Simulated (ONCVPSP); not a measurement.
Fm (Z = 100), ONCV: configuration errors across variants

* Element: fermium
* Generator: ONCVPSP 4.0.1
* Type: optimised norm-conserving Vanderbilt (ONCV)
* Functional: PBE
* Relativity: fully relativistic
* Frozen core: [Xe] 4f14 5d10
* Valence charge: 22
* Reference configuration: 5f12 6s2 6p6 7s2
* Partial waves: 6s+7s: rc 1.95 bohr, ncon 3, nbas 8, qcut 6.3 1/bohr, 2 projectors; 6p: rc 2.40 bohr, ncon 5, nbas 10, qcut 5.7 1/bohr, 3 projectors, debl 1.1 Ha; d scattering state at 0.15 Ha: rc 1.90 bohr, ncon 3, nbas 6, qcut 5.9 1/bohr, 1 projector; 5f: rc 1.15 bohr, ncon 4, nbas 8, qcut 12.5 1/bohr, 2 projectors, debl 1.2 Ha
* Local potential: polynomial inside 0.95 bohr (lpopt 3, dvloc0 3 Ha)
* Core correction: Teter function, fcfact 4, rcfact 1.65

Open shells are filled in proportion to 2j + 1.

In the d channel the program set the typed energies aside and used 0.050 Ha (j = l + 1/2; the other j can differ).

All-electron excitation energies from the reference (eV): (1) 5f12 6s2 6p6 7s1 6.761; (2) 5f12 6s2 6p6 7s0 19.409; (3) 5f11 6s2 6p6 7s0 46.230; (4) 5f12 6s1 6p6 7s2 65.550.

A true bound ghost makes a file unfit for plane-wave use even where its test errors are small: the radial tests pick states by their node count and pass the ghost by.

Errors AE − PS in meV (a dash: test not solved or not reliable):

```csv
change,(1),(2),(3),(4),bound ghosts,GHOST(+) flags above zero
base,+0.3,-2.0,-16,-35,s,"p3/2, d5/2, p1/2, d3/2"
"core correction Teter function, fcfact 4, rcfact 0.98",+0.8,+2.3,+5.8,-11,s,"p3/2, d5/2, p1/2, d3/2"
"core correction Teter function, fcfact 4, rcfact 1.06",+0.8,+2.3,+5.3,-11,s,"p3/2, d5/2, p1/2, d3/2"
"core correction Teter function, fcfact 4, rcfact 1.2",+0.8,+2.2,+4.2,-13,s,"p3/2, d5/2, p1/2, d3/2"
"core correction Teter function, fcfact 4, rcfact 1.34",+0.8,+2.0,+2.7,-16,s,"p3/2, d5/2, p1/2, d3/2"
"core correction Teter function, fcfact 4, rcfact 1.54",+0.6,+0.7,-3.7,-27,s,"p3/2, d5/2, p1/2, d3/2"
"core correction Teter function, fcfact 4, rcfact 1.7",0.0,-4.3,-26,-40,s,"p3/2, d5/2, p1/2, d3/2"
"core correction Teter function, fcfact 4, rcfact 1.78",-0.8,-11,-51,-47,s,"p3/2, d5/2, p1/2, d3/2"
"core correction Teter function, fcfact 4, rcfact 1.9",-3.2,-30,-112,-57,s,"p3/2, d5/2, p1/2, d3/2"
"core correction Teter function, fcfact 4, rcfact 2.04",-9.4,-78,-227,-68,s,"p3/2, d5/2, p1/2, d3/2"
```

(1) Give the same row for: core correction Teter function, fcfact 4, rcfact 1.48.

Answers

(1) +0.7, +1.3, -0.5, -23; bound ghosts: s; GHOST(+) flags above zero: p3/2, d5/2, p1/2, d3/2.

Timing: 11 timed runs behind this took 10 to 12 s of wall time each (median 11 s), on one thread (processor not recorded).
